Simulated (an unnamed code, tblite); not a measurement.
Cost and result up the ladder for Al7N7H20, a nanocrystal cut from wurtzite AlN (hydrogen-capped) (34 atoms). Total charge 0; singlet. Geometry: PBE-D4/def2-SVP.

Cartesian coordinates in Å:
```
Al 2.668 2.031 -0.332
N 1.078 2.984 0.376
N 1.934 0.210 -0.535
Al 1.472 -0.509 1.186
Al -0.573 1.943 0.628
N -0.081 0.464 1.745
N 0.811 -2.335 0.831
Al -1.629 -0.709 2.098
Al 0.550 0.206 -1.868
N -0.929 1.123 -1.068
N -0.044 -1.672 -2.001
Al -0.708 -2.534 -0.379
Al -2.562 0.016 -0.995
N -2.033 -1.357 0.295
H 3.775 2.033 0.834
H 2.973 2.647 -1.786
H 1.328 3.425 1.276
H 0.870 3.786 -0.239
H 2.743 -0.322 -0.903
H 2.659 -0.593 2.251
H -1.697 2.925 1.196
H 0.131 0.843 2.685
H 1.593 -2.964 0.593
H 0.471 -2.667 1.756
H -1.051 -1.980 2.948
H -2.844 0.125 2.729
H 0.977 0.709 -3.322
H -1.199 1.876 -1.726
H 0.662 -2.242 -2.492
H -0.858 -1.637 -2.646
H -1.102 -4.064 -0.618
H -3.813 0.878 -0.485
H -2.680 -0.715 -2.453
H -2.893 -1.921 0.423
```

The unnamed code on 2 threads of AMD EPYC 7R13 on a shared host and a share (18 GiB) of an NVIDIA H100 80GB HBM3; xTB runs through tblite on one thread. Times are rough, summed over both states, and most runs start from the orbitals of an earlier one. PBE0-D4/def2-TZVP serves as the yardstick here, not as an exact answer. The other state is a triplet.

The xTB rows come from tblite. Single mean-field runs in def2-TZVP are fitted with def2-universal-jkfit. HOMO above LUMO, or a gap near zero within one spin, warns that the state may not be the lowest or that an electron is smeared out.

xTB has no spin-polarisation term.

```csv
level,functions,vertical triplet (eV),difference from PBE0-D4/def2-TZVP (eV),remarks
PBE0-D4/def2-TZVP (with forces),596,6.13,0.00,–
GFN2-xTB,111,5.29,-0.84,–
PBE-D4/def2-TZVP,596,5.32,-0.81,gap within one spin near zero (triplet)
GFN1-xTB,131,5.34,-0.78,–
```

(1) Estimate how long each takes.

Answers

(1) PBE0-D4/def2-TZVP (with forces) 18 s; PBE-D4/def2-TZVP 19 s. On shared hardware such times vary by a factor of up to 3.

Wall time of the runs with 34 atoms in the input: PBE0-D4/def2-TZVP single point in the unnamed code (2 runs), 6 to 12 s each on one NVIDIA H100 GPU, with 2 threads; PBE-D4/def2-TZVP single point in the unnamed code (2 runs), 7 to 12 s each on one NVIDIA H100 GPU, with 2 threads. They ran on 2 threads of AMD EPYC 7R13, plus one NVIDIA H100 GPU. Each time covers all that its run computed. The machines and some GPUs were shared, and the unnamed code was a development build.
